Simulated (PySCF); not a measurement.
Someone meant to run DF-MP2/def2-SVP (PySCF) on Cl2Si, triplet, at a GFN2-xTB geometry (the spin is typed, not shown lowest).

PySCF was given this input:
```python
from pyscf import gto, scf, mp

mol = gto.Mole()
mol.atom = '''
    Si    0.04221627   -0.03225746    0.74966395
    Cl    1.12374896    1.35653688   -0.31514721
    Cl   -1.15851530   -1.32997192   -0.30222310
'''
mol.basis = 'def2-svp'
mol.spin = 2
mol.verbose = 4
mol.build()

mf = scf.UHF(mol)
mf = mf.density_fit(auxbasis='def2-universal-jkfit')
mf.kernel()

pt = mp.MP2(mf, frozen=15)
pt.kernel()
print('E(MP2) = %.10f' % pt.e_corr)
```

The log (banner, timings and long lists left out):

```
PySCF version 2.14.0

[INPUT] verbose = 4
[INPUT] num. atoms = 3
[INPUT] num. electrons = 48
[INPUT] charge = 0
[INPUT] spin (= nelec alpha-beta = 2S) = 2
[INPUT] symmetry False subgroup None
[INPUT] Mole.unit = angstrom
[INPUT] Symbol           X                Y                Z      unit          X                Y                Z       unit  Magmom
[INPUT]  1 Si     0.042216270000  -0.032257460000   0.749663950000 AA    0.079777188301  -0.060957764874   1.416659550960 Bohr   0.0
[INPUT]  2 Cl     1.123748960000   1.356536880000  -0.315147210000 AA    2.123577767165   2.563483181072  -0.595541915821 Bohr   0.0
[INPUT]  3 Cl    -1.158515300000  -1.329971920000  -0.302223100000 AA   -2.189276628118  -2.513282682162  -0.571118887517 Bohr   0.0

nuclear repulsion = 165.823209988042
number of shells = 24
number of NR pGTOs = 108
number of NR cGTOs = 54
basis = def2-svp
ecp = {}

******** <class 'pyscf.df.df_jk.DFUHF'> ********
method = DFUHF
initial guess = minao
damping factor = 0
level_shift factor = 0
DIIS = <class 'pyscf.scf.diis.CDIIS'>
diis_start_cycle = 1
diis_space = 8
diis_damp = 0
SCF conv_tol = 1e-09
SCF conv_tol_grad = None
SCF max_cycles = 50
direct_scf = False
number electrons alpha = 25  beta = 23
Set gradient conv threshold to 3.16228e-05
******** <class 'pyscf.df.df.DF'> ********
auxbasis = def2-universal-jkfit
init E= -1207.68914928275

cycle= 1 E= -1207.49634520534  delta_E= 0.193  |g|= 0.25  |ddm|= 1.56
cycle= 2 E= -1207.54414377617  delta_E= -0.0478  |g|= 0.111  |ddm|= 0.494
cycle= 3 E= -1207.55402922402  delta_E= -0.00989  |g|= 0.0339  |ddm|= 0.163
cycle= 4 E= -1207.55622727663  delta_E= -0.0022  |g|= 0.00976  |ddm|= 0.102
cycle= 5 E= -1207.556472184  delta_E= -0.000245  |g|= 0.005  |ddm|= 0.0312
cycle= 6 E= -1207.55654673035  delta_E= -7.45e-05  |g|= 0.0021  |ddm|= 0.0195
cycle= 7 E= -1207.55656057958  delta_E= -1.38e-05  |g|= 0.000541  |ddm|= 0.0104
cycle= 8 E= -1207.55656124643  delta_E= -6.67e-07  |g|= 0.000138  |ddm|= 0.00213
cycle= 9 E= -1207.55656128124  delta_E= -3.48e-08  |g|= 3.13e-05  |ddm|= 0.000444
cycle= 10 E= -1207.55656128265  delta_E= -1.4e-09  |g|= 8.63e-06  |ddm|= 7.51e-05
cycle= 11 E= -1207.55656128277  delta_E= -1.18e-10  |g|= 2.65e-06  |ddm|= 2.04e-05
Extra cycle  E= -1207.55656128277  delta_E= -7.05e-12  |g|= 1.37e-06  |ddm|= 4.62e-06
converged SCF energy = -1207.55656128277  <S^2> = 2.0058177  2S+1 = 3.0038759

******** <class 'pyscf.mp.dfump2.DFUMP2'> ********
nocc = (np.int64(10), np.int64(8)), nmo = (39, 39)
frozen orbitals 15
E(DFUMP2) = -1207.87521626786  E_corr = -0.31865498508518
E(SCS-DFUMP2) = -1207.86230000977  E_corr = -0.305738727000232
E_corr(same-spin) = -0.0884391405022883
E_corr(oppo-spin) = -0.230215844582891
E(MP2) = -0.3186549851
```

Problem. Why isn't this the intended calculation, and what should change?

Solution. pt.e_corr was printed as the total energy. The run ends without an error and prints the correlation energy, -0.31865 Eh, under the name of the total, which is -1207.87522 Eh. Mend: pt.e_tot.
```diff
 pt.kernel()
-print('E(MP2) = %.10f' % pt.e_corr)
+print('E(MP2) = %.10f' % pt.e_tot)
```
